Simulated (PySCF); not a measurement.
# Ionisation energy of Np⁶²⁺ by level of theory

Np⁶²⁺ [Ar] 3d10 4s2 4p1 (2P) → Np⁶³⁺ [Ar] 3d10 4s2 (1S), as a difference of total energies. All numbers are calculated (PySCF 2.14, scalar relativity by spin-free X2C-1e, in an uncontracted even-tempered set (18 s from 9.5 bohr⁻², ratio 2.5; 14 p from 12 bohr⁻², ratio 2.5; 7 d from 22 bohr⁻², ratio 2.5; 4 f from 58 bohr⁻², ratio 2.7; 4 g from 87 bohr⁻², ratio 2.7)). Correlated levels: outer shells: [Ne] frozen; virtual orbitals above 40 to 60 times the deepest correlated orbital energy dropped. The calculations carry no spin-orbit coupling.

```
                method  ionisation energy (eV)
                   UHF                  4198.1
                   LDA                  4201.6
                   PBE                  4201.0
                  PBE0                  4200.6
                r2SCAN                  4200.3
                  TPSS                  4200.3
                revPBE                  4200.5
    MP2 (outer shells)                  4199.3
SCS-MP2 (outer shells)                  4199.1
```

A first-order spin-orbit estimate (lowest level to lowest level, LS coupling) adds 195.7 eV.

Breit and QED terms and the two-electron picture change are absent.

First order in ζ underestimates the shift of j = l − 1/2 levels at high Z.

For comparison: 4441 ± 15 eV (theoretical estimate listed by NIST; NIST Atomic Spectra Database, ionization energies).
